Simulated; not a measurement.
**CH3FGa2Si: where a starting geometry ends**

The starting geometry of this gas-phase singlet was optimised with GFN2-xTB.

```
atom    x (Å)    y (Å)    z (Å)
   C  -1.4128   0.6927   0.5064
   F   0.9049   0.0902  -1.6879
  Ga   0.4595  -1.9339  -2.0406
  Ga   0.3360   1.9500  -0.3453
  Si  -1.1225  -1.0376  -0.0854
   H  -1.4043   0.8165   1.5960
   H  -2.3348   1.1477   0.1258
   H  -0.0913  -1.5111   0.9731
```

Question: Where would you expect an optimisation with B3LYP/6-31G* to take it?

Answer: New bonds form, giving a structure with F2 bridging Ga3 and Ga4, given below by its coordinates. Contacts that close: F2–Ga3 (2.10 → 2.01 Å), F2–Ga4 (2.36 → 2.04 Å).

The energy falls by 0.42 eV over 14 steps:

| step | E − E(last) (eV) |
| --- | --- |
| 1 | 0.421 |
| 2 | 0.169 |
| 4 | 0.036 |
| 5 | 0.016 |
| 7 | 0.004 |
| 8 | 0.002 |
| 10 | 0.000 |
| 11 | 0.000 |
| 13 | 0.000 |
| 14 | 0.000 |

Final geometry (Å):

```yaml
atoms:
  - { symbol: C, position_ang: [-1.3735, 0.5191, 0.5125] }
  - { symbol: F, position_ang: [0.7550, 0.4237, -1.9303] }
  - { symbol: Ga, position_ang: [0.3702, -1.5349, -2.1838] }
  - { symbol: Ga, position_ang: [0.4316, 1.7078, -0.3811] }
  - { symbol: Si, position_ang: [-1.0257, -1.2121, 0.2024] }
  - { symbol: H, position_ang: [-1.4151, 0.9490, 1.5163] }
  - { symbol: H, position_ang: [-2.0362, 1.0481, -0.1833] }
  - { symbol: H, position_ang: [-0.3716, -1.6862, 1.4893] }
```

Frequencies at the end are all real (lowest 50 cm⁻¹). Run with an electronic-structure code, 59 s on 2 threads of Intel(R) Xeon(R) Platinum 8488C (Sapphire Rapids), on a shared host.
